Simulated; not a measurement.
Family: H-ended C [110] rods of face-fused adamantane cages. Gas-phase values, no solvent. Each species was relaxed from one start; no search for lower structures was made at this level. Strings in code marks are SMILES. All members: neutral, multiplicity 1. Level: PBE0-D3(BJ)/def2-SVP // PBE-D3(BJ)/def2-SVP.  The removal energy is E(N − 1 electrons) − E(N electrons) at the parent's geometry; ε(HOMO) is measured against the vacuum level.

| species | −ε(HOMO) (eV) | vertical ionisation energy (Delta-SCF) (eV) |
|---|---|---|
| C38H44 rod of 8 cages | 6.63 | 7.72 |
| C30H36 rod of 6 cages `C1C2CC3C4CC56CC78CC9CC%10C%11CC%12%13CC(C2)(C(C14)C5C%12C%107)C3C6C%13C8C%11C9` | 6.77 | 7.97 |
| C22H28 rod of 4 cages `C1C2CC3C4CC56CC7CC8C9CC(C2)(C(C14)C85)C3C6C9C7` | 7.02 | withheld |
| C18H24 rod of 3 cages `C1C2C3CC4CC2C2C5CC6CC(C15)C3C2(C4)C6` | 7.19 | 8.62 |
| C14H20 rod of 2 cages `C1C2CC3C4CC5CC(C14)C(C2)C3C5` | 7.45 | 8.99 |
| C10H16 rod of 1 cage `C1C2CC3CC1CC(C2)C3` | 7.81 | 9.49 |

Q: Fit vertical ionisation energy (Delta-SCF) = a + b·x to the 5 complete rows by least squares, with x = −ε(HOMO) in eV. Give a, b and the rms residual, and predict the withheld value.

A: Means of the 5 rows: x̄ = 7.17, ȳ = 8.558 eV. Σ(x − x̄)² = 0.94 and Σ(x − x̄)(y − ȳ) = 1.4064, so b = 1.496 and a = ȳ − b·x̄ = -2.168 eV. The rms residual is 0.024 eV. At x = 7.02 the line gives 8.33 eV. The run for C22H28 rod of 4 cages `C1C2CC3C4CC56CC7CC8C9CC(C2)(C(C14)C85)C3C6C9C7` gave 8.35 eV, so the line is off by 0.02 eV, within twice the rms residual.

Codes: unnamed code.
